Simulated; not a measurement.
A set of 12 reactions (group exchange), with CCSD(T)/CBS values in kJ/mol:

```
                                                                                                       reaction      ΔE
                                                  `S[SiH]1C[SiH2]N1` + `[AlH3]` → `[AlH2][SiH]1C[SiH2]N1` + H₂S    83.2
                                                   `CC([SiH3])CF` + `B[SiH2]N=C` → `B[SiH](C)N=C` + `FCC[SiH3]`   -46.9
`F[Si](F)(F)[Sn]([Cl])([Cl])[Si](F)(F)F` + `F[SiH](F)F` → `F[Si](F)(F)[Sn]([Cl])([Si](F)(F)F)[Si](F)(F)F` + HCl    81.7
                                                                             `COCCO` + `CCl` → `COCCCl` + CH₃OH    17.2
                                          `N[SiH2][SiH](N)F` + `FCOC[SiH3]` → `N[SiH2][SiH](F)[SiH3]` + `NCOCF`    95.9
                                    `C[SiH2][SiH2][SiH3]` + `C=C(F)C(F)F` → `C[SiH2][SiH2][SiH2]F` + `C=CC(F)F`  -203.0
                                                          `[SiH3][SiH2]SS` + `OCO` → `OC(O)[SiH2][SiH3]` + `SS`    88.3
                                                     `C#[C][In]([CH3])[I]` + CH₄ → `C#[C][In]([CH3])[CH3]` + HI   184.3
                                       `[CH3][Zr]([CH3])([OH])[OH]` + CH₄ → `[CH3][Zr]([CH3])([CH3])[OH]` + H₂O   192.5
                                                     `C[O][Mg][S]C` + `C1=CCCCC1` → `C[S][MgH]` + `COC1=CCCCC1`   160.2
                                                 `F[SiH](Cl)[GeH2][Cl]` + BH₃ → `[BH2][GeH2][Cl]` + `F[SiH2]Cl`     7.6
                           `[AlH2][O]C[SeH]` + `C[O][GeH]([F])[Cl]` → `C[O][Ge]([F])([Cl])[SeH]` + `C[O][AlH2]`   -80.2
```

Isolated molecules relaxed with PBE0-D4/def2-TZVP; ΔE leaves out vibrations. CCSD(T)/CBS adds triple-zeta CCSD(T) − MP2 to the extrapolated MP2 energy (def2 sets, frozen cores). This one scheme is used for every species. DFT in def2-TZVPP. B3LYP here is the variant with VWN-RPA as its local correlation; programs differ in this. Elements past krypton have def2 core potentials. For Ge, I, In, Mg, Se, Sn, Zr outer-core shells are correlated without core-valence functions, which leaves a few kJ/mol of doubt a bond. Scalar relativity is left out up to krypton. Each species was taken in one conformer, which may not be the lowest. Close contacts that the SMILES don't draw, and that count in the energies: Se···Al 2.66 Å in `[AlH2][O]C[SeH]`.

(1) Give the mean, mean absolute and largest difference (level minus CCSD(T)/CBS, kJ/mol) for: PBE-D4, r2SCAN-D4, B3LYP-D4, ωB97X-V, PBE, PBE0, HF/def2-TZVPP, CCSD/def2-TZVPP, CCSD(T)/def2-TZVPP, HF/def2-QZVPP, MP2/def2-QZVPP, SCS-MP2/def2-QZVPP, MP2/CBS(def2), CCSD/CBS(def2). (An estimate is asked.)

The largest T1 diagnostic in the set is 0.015, for `[CH3][Zr]([CH3])([OH])[OH]` (customary mark 0.02).

CCSD(T)/CBS is a level of theory with its own doubt, and the functionals carry their triple-zeta basis error, so these figures describe this set and don't rank the functionals.

Answers

(1) The calculation gave: 
| level | mean | mean absolute | largest |
| --- | --- | --- | --- |
| PBE-D4 | -3.7 | 11.0 | -26.4 |
| r2SCAN-D4 | 0.2 | 5.5 | 15.5 |
| B3LYP-D4 | -0.8 | 4.9 | -13.1 |
| ωB97X-V | -1.0 | 5.5 | -18.5 |
| PBE | -3.6 | 10.4 | 26.3 |
| PBE0 | -2.3 | 7.1 | 19.6 |
| HF/def2-TZVPP | 3.4 | 8.1 | 25.0 |
| CCSD/def2-TZVPP | -1.8 | 3.5 | -9.1 |
| CCSD(T)/def2-TZVPP | -1.8 | 4.0 | -12.0 |
| HF/def2-QZVPP | 3.6 | 8.4 | 26.9 |
| MP2/def2-QZVPP | 2.6 | 4.6 | 10.5 |
| SCS-MP2/def2-QZVPP | 2.4 | 4.2 | 8.2 |
| MP2/CBS(def2) | 3.3 | 5.9 | 11.5 |
| CCSD/CBS(def2) | 0.0 | 1.6 | 4.8 |

Wall times of runs on species here (2 to 20 atoms): PBE-D4/def2-TZVPP single point (47 runs), 0.2 to 17 s each on 2 to 11 threads, plus one NVIDIA H100 GPU for 7 of the runs; r2SCAN-D4/def2-TZVPP single point (47 runs), 0.45 to 9 s each on 2 to 11 threads, plus one NVIDIA H100 GPU for 7 of the runs; CCSD(T)/def2-QZVPP single point (13 runs), 0.95 to 87 s each on 2 threads, plus one NVIDIA H100 GPU for 3 of the runs; wB97X-V/def2-TZVPP single point (47 runs), 0.45 to 14 s each on 2 to 11 threads, plus one NVIDIA H100 GPU for 7 of the runs; PBE0-D4/def2-TZVP relaxation (46 runs), 0.6 s to 2.4 min each on 2 to 11 threads, plus one NVIDIA H100 GPU for 8 of the runs; PBE0-D4/def2-TZVP vibrational analysis (33 runs), 0.8 s to 3.6 min each on 2 to 11 threads, plus one NVIDIA H100 GPU for 4 of the runs. They ran on various AMD EPYC, Arm Neoverse and Intel Xeon processors (where recorded). Some hosts and some GPUs were shared with other jobs. The program was a development build.
